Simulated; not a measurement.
All-electron atom: the mendelevium ion Md66+ in [Ar] 3d10 4s2 4p5.

All-electron calculation, Dirac Kohn-Sham, BLYP, spin-unpolarised, spherical densities, finite nucleus; open shells are shared between the two j in proportion to 2j + 1; Fermi nuclear charge, rms radius 5.89 fm (estimated from 0.836 A^(1/3) + 0.57 fm). Program: a radial shooting solver on a logarithmic mesh with Libxc functionals.

Energy parts (eV):
total: -870570.59
kinetic: 1157040.41
electron-nucleus: -2156676.99
Hartree: 140025.22
exchange-correlation: -10959.23

Orbitals (lengths in bohr, moments of r in powers of bohr):
[
 {"orbital": "1s1/2", "occ.": "2", "eigenvalue (eV)": "-149976.4", "<r>": "0.01181"},
 {"orbital": "2s1/2", "occ.": "2", "eigenvalue (eV)": "-32411.81", "<r>": "0.04859"},
 {"orbital": "2p1/2", "occ.": "2", "eigenvalue (eV)": "-31552.72", "<r>": "0.03872"},
 {"orbital": "2p3/2", "occ.": "4", "eigenvalue (eV)": "-25377.62", "<r>": "0.05020"},
 {"orbital": "3s1/2", "occ.": "2", "eigenvalue (eV)": "-11320.20", "<r>": "0.1256"},
 {"orbital": "3p1/2", "occ.": "2", "eigenvalue (eV)": "-10932.22", "<r>": "0.1170"},
 {"orbital": "3p3/2", "occ.": "4", "eigenvalue (eV)": "-9421.793", "<r>": "0.1363"},
 {"orbital": "3d3/2", "occ.": "4", "eigenvalue (eV)": "-8834.857", "<r>": "0.1166"},
 {"orbital": "3d5/2", "occ.": "6", "eigenvalue (eV)": "-8542.258", "<r>": "0.1222"},
 {"orbital": "4s1/2", "occ.": "2", "eigenvalue (eV)": "-5467.879", "<r>": "0.2507"},
 {"orbital": "4p1/2", "occ.": "1.66667", "eigenvalue (eV)": "-5293.010", "<r>": "0.2450"},
 {"orbital": "4p3/2", "occ.": "3.33333", "eigenvalue (eV)": "-4770.226", "<r>": "0.2727"},
 {"orbital": "4d3/2", "occ.": "0", "eigenvalue (eV)": "-4512.498", "<r>": "0.2586"},
 {"orbital": "4d5/2", "occ.": "0", "eigenvalue (eV)": "-4409.167", "<r>": "0.2658"},
 {"orbital": "4f5/2", "occ.": "0", "eigenvalue (eV)": "-4122.121", "<r>": "0.2372"},
 {"orbital": "4f7/2", "occ.": "0", "eigenvalue (eV)": "-4087.798", "<r>": "0.2405"},
 {"orbital": "5s1/2", "occ.": "0", "eigenvalue (eV)": "-3212.660", "<r>": "0.4254"},
 {"orbital": "5p1/2", "occ.": "0", "eigenvalue (eV)": "-3126.728", "<r>": "0.4229"},
 {"orbital": "5p3/2", "occ.": "0", "eigenvalue (eV)": "-2891.871", "<r>": "0.4604"}
]

The highest occupied level is 4p3/2 at -4770.2 eV. Summed over all electrons, <r^2> = 0.8825 bohr^2, which gives a Langevin (diamagnetic) susceptibility term of -0.699 x 10^-6 cm^3/mol.

The calculation behind this needed 0.14 s of wall time on one thread (processor not recorded).
